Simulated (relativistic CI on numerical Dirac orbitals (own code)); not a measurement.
**One change at a time: Pu LXIII**

Base calculation: Dirac-Coulomb-Breit CI, orbitals from a KLI potential per configuration, model QED, unscaled Slater integrals.

Configuration list (outside the closed core [Ar] 3d10): 4s2.4p2, 4s2.4p.4d, 4s.4p3, 4s2.4d2, 4p4, 4s2.4p.4f, 4s.4p2.4d, 4s2.4f2, 4s.4p2.4f, 4p2.4d2, 4s2.4d.4f, 4s.4p.4d2, 4p3.4d, 4p2.4f2, 4s.4p.4d.4f, 4p3.4f, 4s.4p.4f2, 4p2.4d.4f, 4s2.4d.5s, 4s2.4p.5s, 4s2.4f.5s, 4s2.4p.5p, 4s.4p.4d.5s, 4p3.5s, 4s2.4p.5d, 4s.4p2.5s, 4s.4p.4f.5s, 4s2.4p.5f, 4p2.4d.5s, 4s.4p2.5p, 4s2.4p.5g, 4p2.4f.5s, 4s2.5s2, 4s.4p2.5d, 4s.4p2.5f, 4s2.4p.6s. Levels of other configurations are missing.

The lowest level and the first level of each name with at least 55 % of one term (blank where a level has no safe partner in the second run):

```
          Level  Base (eV)  Shift (eV)
   4s2.4p2 3P_0       0.00        0.00
   4s2.4p2 3P_1     344.21       +0.15
   4s2.4p2 1D_2     350.22       +0.56
4s2.4p.4d 3F°_2     569.87       -0.28
   4s2.4p2 3P_2     699.12       +1.69
   4s2.4p2 1S_0     712.26       +2.35
   4s.4p3 3D°_3     847.96       +2.14
   4s.4p3 3P°_0     855.92       +4.12
   4s.4p3 1D°_2     869.50       +6.43
 4s2.4p.4f 3G_3     897.66       +0.62
4s2.4p.4d 3P°_0     940.80       -2.81
4s2.4p.4d 3F°_4     993.39       +0.38
4s2.4p.4d 3D°_3    1018.81       -0.31
       4p4 3P_2    1021.43       +9.38
4s2.4p.4d 1P°_1    1023.55       +0.35
 4s.4p2.4d 5D_0    1055.29       -3.16
 4s.4p2.4d 3P_0    1115.57       +2.19
 4s.4p2.4d 3G_5    1139.13       -0.52
```

At this charge energies of transitions that change n are usually good to better than 1 %, and those within a shell (Δn = 0) to a few per cent.

One thing was changed in a second run, which moved the levels as shown. Which?
A. Breit term removed
B. one mean potential for all configurations
C. configuration mixing switched off
D. QED terms removed

C. Configuration mixing switched off. Without mixing, levels that were pushed by configurations of the same parity and J return to their single-configuration places.

LS names give the leading component of a level, which can be under half, so a name can repeat, a term be missing and a line seem to break the LS rules.

Cost: two timed runs behind this took 2.2 s of wall time each, on one thread (processor not recorded).
